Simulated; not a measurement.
Calculated with an electronic-structure code (gas phase, PBE0-D4/def2-TZVP geometries, no zero-point term in ΔE). CCSD(T)/CBS adds triple-zeta CCSD(T) − MP2 to the extrapolated MP2 energy (def2 sets, frozen cores). This one scheme is used for every species. DFT in def2-TZVPP. Each species was taken in one conformer, which may not be the lowest.

Consider the substitution at a C–Si bond: `BN[SiH2]C` + `OC=S` → `COC=S` + `BN[SiH3]`.

```csv
species,BLYP-D4 energy (Eh)
`BN[SiH2]C`,-412.07956
`OC=S`,-512.75055
`COC=S`,-552.04594
`BN[SiH3]`,-372.75372
```

(1) Work out ΔE.

(2) What do rigid-rotor, harmonic-oscillator terms from PBE0-D4/def2-TZVP frequencies (298.15 K, 1 bar) make of the CCSD(T)/CBS value? (An estimate is asked.)

Largest T1 diagnostic among the species: 0.018.

## Answers

(1) ΔE = (-552.04594) + (-372.75372) − (-412.07956) − (-512.75055) = 0.03045 Eh = +79.9 kJ/mol. CCSD(T)/CBS gives +88.4 kJ/mol.

(2) Computed: ΔZPE = -3.5 kJ/mol, ΔH = +85.3 kJ/mol, ΔS = 6 J/(mol·K), ΔG = +83.6 kJ/mol. Modes under 50 cm⁻¹ make the entropy rough.

In def2-TZVPP, CCSD(T) changes the Hartree–Fock value by +11.8 kJ/mol (the triples alone add +0.1 kJ/mol) and MP2 changes it by +17.1 kJ/mol. At CCSD(T), def2-SVP lies −17.4 kJ/mol from the extrapolated value and def2-TZVPP −3.9 kJ/mol. Leaving LDA and LC-ωPBE aside and taking each functional with its dispersion term where it has one, the values, not all of them listed here, spread over 9.7 kJ/mol, from BLYP-D4 to r2SCAN0-D4.

Wall times of runs on species here (5 to 12 atoms): BLYP-D4/def2-TZVPP single point (4 runs), 0.9 to 3.6 s each; PBE0-D4/def2-TZVP vibrational analysis (4 runs), 22 s to 3.8 min each. They ran on 2 to 4 threads of various Arm Neoverse and Intel Xeon processors (where recorded). Some hosts were shared with other jobs. The program was a development build.
